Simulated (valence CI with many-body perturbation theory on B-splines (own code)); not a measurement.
## E1 line list for Es LXVIII

Calculated by valence CI with perturbative core correlation (CI+MBPT): four valence electrons over a frozen Dirac-Fock core [Ar] 3d10, a basis of 11 s, 11 p, 9 d, 7 f, 5 g, 2 h, 1 i functions for each j, with the one-electron correlation potential Σ1 (screened to all orders), the two-electron term Σ2, the three-electron term Σ3, Breit, model QED; selected single and double excitations, second order for the rest (own B-spline code, finite nucleus).

The last digits are not significant, and no measured levels were compared; by estimate large intervals hold to a few tenths of a per cent, small ones and those within an open d or f shell to about a per cent.

Lines 151 to 200 of 246 in falling wavelength, among levels below 12146 × 10³ cm⁻¹, chosen from the strongest by gf and those to the six lowest levels. Wavelengths and rates use the calculated energies. Electric multipoles are in the length gauge, E1 and E2 with the static RPA response of the core. Weak lines are less certain than strong ones. Lines between different terms over intervals too small for the method are left out, as are lines whose strength nearly cancels. The highest levels of a list are the least certain.

Levels are named by their leading jj configuration (3d3/2^4 stands for four electrons in 3d with j = 3/2), which in mixed levels can hold well under half, so a name can repeat and another be missing. Letters in brackets count levels of one name in rising energy.

| λ vac (Å) | Upper | Lower | A (s⁻¹) | S (a.u.) |
| --- | --- | --- | --- | --- |
| 18.99 | (4s 4p1/2 4p3/2 4d3/2) J=1 [b] | (4s^2 4p1/2 4d3/2) J=2 | 3.31e+12 | 3.36e-02 |
| 18.94 | (4s 4p1/2 4p3/2 4d3/2) J=2 [c] | (4s^2 4p1/2 4d3/2) J=2 | 7.06e+11 | 1.18e-02 |
| 18.93 | (4s 4p1/2 4p3/2^2) J=1 [b] | (4s^2 4p1/2 4p3/2) J=2 | 7.35e+12 | 7.39e-02 |
| 18.91 | (4s 4p1/2 4p3/2 4d5/2) J=1 [c] | (4s^2 4p1/2 4d5/2) J=2 | 2.66e+12 | 2.67e-02 |
| 18.90 | (4s 4p1/2 4p3/2 4d5/2) J=2 [d] | (4s^2 4p1/2 4d5/2) J=3 | 4.87e+12 | 8.12e-02 |
| 18.89 | (4s 4p1/2 4p3/2 4d3/2) J=1 [c] | (4s^2 4p1/2 4d3/2) J=2 | 5.46e+12 | 5.45e-02 |
| 18.89 | (4s 4p1/2 4p3/2 4d3/2) J=3 [c] | (4s^2 4p1/2 4d3/2) J=2 | 6.16e+12 | 1.43e-01 |
| 18.87 | (4p1/2^2 4p3/2^2) J=2 | (4s 4p1/2^2 4p3/2) J=2 | 2.92e+12 | 4.83e-02 |
| 18.86 | (4s 4p1/2 4p3/2^2) J=1 [a] | (4s^2 4p1/2 4p3/2) J=1 | 5.77e+12 | 5.74e-02 |
| 18.85 | (4s 4p1/2 4p3/2 4d5/2) J=3 [d] | (4s^2 4p1/2 4d5/2) J=3 | 5.14e+12 | 1.19e-01 |
| 18.85 | (4s 4p1/2 4p3/2 4d5/2) J=2 [d] | (4s^2 4p1/2 4d5/2) J=2 | 6.00e+11 | 9.92e-03 |
| 18.82 | (4s 4p1/2 4p3/2^2) J=2 [b] | (4s^2 4p1/2 4p3/2) J=1 | 8.82e+10 | 1.45e-03 |
| 18.78 | (4s 4p1/2 4p3/2 4d5/2) J=2 [e] | (4s^2 4p1/2 4d5/2) J=3 | 2.07e+12 | 3.39e-02 |
| 18.75 | (4s 4p1/2 4p3/2^2) J=1 [b] | (4s^2 4p1/2 4p3/2) J=1 | 3.20e+12 | 3.13e-02 |
| 18.73 | (4s 4p1/2 4p3/2 4d5/2) J=2 [e] | (4s^2 4p1/2 4d5/2) J=2 | 4.26e+12 | 6.90e-02 |
| 18.46 | (4s 4p1/2 4p3/2 4d3/2) J=1 [a] | (4s 4p1/2^2 4p3/2) J=1 | 3.51e+06 | 3.27e-08 |
| 18.46 | (4s 4p1/2 4p3/2 4d3/2) J=0 [a] | (4s 4p1/2^2 4p3/2) J=1 | 7.25e+11 | 2.25e-03 |
| 18.44 | (4s 4p1/2 4p3/2 4d3/2) J=2 [a] | (4s 4p1/2^2 4p3/2) J=1 | 3.80e+11 | 5.88e-03 |
| 18.35 | (4s 4p1/2 4p3/2 4d3/2) J=1 [d] | (4s^2 4p1/2 4d3/2) J=2 | 1.58e+11 | 1.44e-03 |
| 18.27 | (4s 4p1/2 4p3/2 4d3/2) J=2 [d] | (4s^2 4p1/2 4d3/2) J=2 | 1.33e+12 | 2.00e-02 |
| 17.89 | (4s 4p1/2 4p3/2 4d3/2) J=1 [a] | (4s 4p1/2^2 4p3/2) J=2 | 1.12e+11 | 9.48e-04 |
| 17.87 | (4s 4p1/2 4p3/2 4d3/2) J=2 [a] | (4s 4p1/2^2 4p3/2) J=2 | 7.91e+11 | 1.11e-02 |
| 17.76 | (4s 4p1/2 4p3/2 4d3/2) J=3 [a] | (4s 4p1/2^2 4p3/2) J=2 | 1.75e+11 | 3.38e-03 |
| 17.70 | (4s 4p1/2 4p3/2 4d3/2) J=2 [b] | (4s 4p1/2^2 4p3/2) J=1 | 1.54e+11 | 2.11e-03 |
| 17.55 | (4s 4p1/2 4p3/2 4d3/2) J=1 [b] | (4s 4p1/2^2 4p3/2) J=1 | 3.80e+11 | 3.04e-03 |
| 17.51 | (4s 4p1/2 4p3/2 4d3/2) J=2 [c] | (4s 4p1/2^2 4p3/2) J=1 | 4.76e+10 | 6.31e-04 |
| 17.47 | (4s 4p1/2 4p3/2 4d3/2) J=1 [c] | (4s 4p1/2^2 4p3/2) J=1 | 2.25e+10 | 1.77e-04 |
| 17.40 | (4s 4p1/2 4p3/2 4d5/2) J=2 [b] | (4s^2 4p1/2 4d3/2) J=1 | 6.01e+12 | 7.81e-02 |
| 17.29 | (4s 4p1/2 4p3/2 4d5/2) J=2 [c] | (4s^2 4p1/2 4d3/2) J=1 | 7.53e+12 | 9.61e-02 |
| 17.17 | (4s 4p1/2 4p3/2 4d3/2) J=2 [b] | (4s 4p1/2^2 4p3/2) J=2 | 1.61e+12 | 2.01e-02 |
| 17.13 | (4s^2 4p3/2 4d3/2) J=2 | (4s^2 4p1/2 4p3/2) J=2 | 8.67e+12 | 1.08e-01 |
| 17.11 | (4s 4p1/2 4p3/2 4d5/2) J=2 [a] | (4s^2 4p1/2 4d3/2) J=2 | 2.75e+09 | 3.40e-05 |
| 17.08 | (4s^2 4p3/2 4d3/2) J=3 | (4s^2 4p1/2 4p3/2) J=2 | 9.61e+12 | 1.65e-01 |
| 17.06 | (4s 4p1/2 4p3/2 4d3/2) J=3 [b] | (4s 4p1/2^2 4p3/2) J=2 | 7.55e+12 | 1.30e-01 |
| 17.06 | (4s^2 4p3/2 4d3/2) J=1 | (4s^2 4p1/2 4p3/2) J=2 | 1.52e+12 | 1.12e-02 |
| 17.04 | (4s 4p1/2 4p3/2 4d3/2) J=1 [b] | (4s 4p1/2^2 4p3/2) J=2 | 6.68e+12 | 4.89e-02 |
| 17.02 | (4s^2 4d3/2^2) J=0 | (4s^2 4p1/2 4d3/2) J=1 | 2.30e+13 | 5.58e-02 |
| 17.00 | (4s 4p1/2 4p3/2 4d3/2) J=1 [d] | (4s 4p1/2^2 4p3/2) J=1 | 1.53e+13 | 1.11e-01 |
| 16.99 | (4s 4p1/2 4p3/2 4d3/2) J=2 [c] | (4s 4p1/2^2 4p3/2) J=2 | 1.21e+13 | 1.47e-01 |
| 16.98 | (4s^2 4p3/2 4d3/2) J=2 | (4s^2 4p1/2 4p3/2) J=1 | 5.83e+12 | 7.04e-02 |
| 16.96 | (4s 4p1/2 4p3/2 4d3/2) J=1 [c] | (4s 4p1/2^2 4p3/2) J=2 | 4.50e+12 | 3.25e-02 |
| 16.95 | (4s 4p1/2 4p3/2 4d3/2) J=3 [c] | (4s 4p1/2^2 4p3/2) J=2 | 3.60e+12 | 6.07e-02 |
| 16.93 | (4s 4p1/2 4p3/2 4d3/2) J=2 [d] | (4s 4p1/2^2 4p3/2) J=1 | 9.32e+12 | 1.12e-01 |
| 16.92 | (4s 4p1/2 4p3/2 4d5/2) J=3 [a] | (4s^2 4p1/2 4d3/2) J=2 | 3.15e+08 | 5.27e-06 |
| 16.92 | (4s^2 4p3/2 4d3/2) J=0 | (4s^2 4p1/2 4p3/2) J=1 | 1.16e+13 | 2.78e-02 |
| 16.91 | (4s^2 4p3/2 4d3/2) J=1 | (4s^2 4p1/2 4p3/2) J=1 | 1.07e+13 | 7.68e-02 |
| 16.90 | (4s 4p1/2 4p3/2 4d3/2) J=0 [b] | (4s 4p1/2^2 4p3/2) J=1 | 1.18e+13 | 2.81e-02 |
| 16.88 | (4s 4p1/2 4p3/2 4d5/2) J=0 | (4s^2 4p1/2 4d3/2) J=1 | 1.83e+12 | 4.34e-03 |
| 16.88 | (4s^2 4p1/2 4d3/2) J=1 | (4s^2 4p1/2^2) J=0 | 1.63e+13 | 1.16e-01 |
| 16.77 | (4s 4p1/2 4p3/2 4d5/2) J=3 [b] | (4s^2 4p1/2 4d3/2) J=2 | 1.38e+09 | 2.25e-05 |

Time and hardware: the run behind this took 3.4 min on one thread of Arm Neoverse V1. The host was shared with other jobs, which can slow a run.
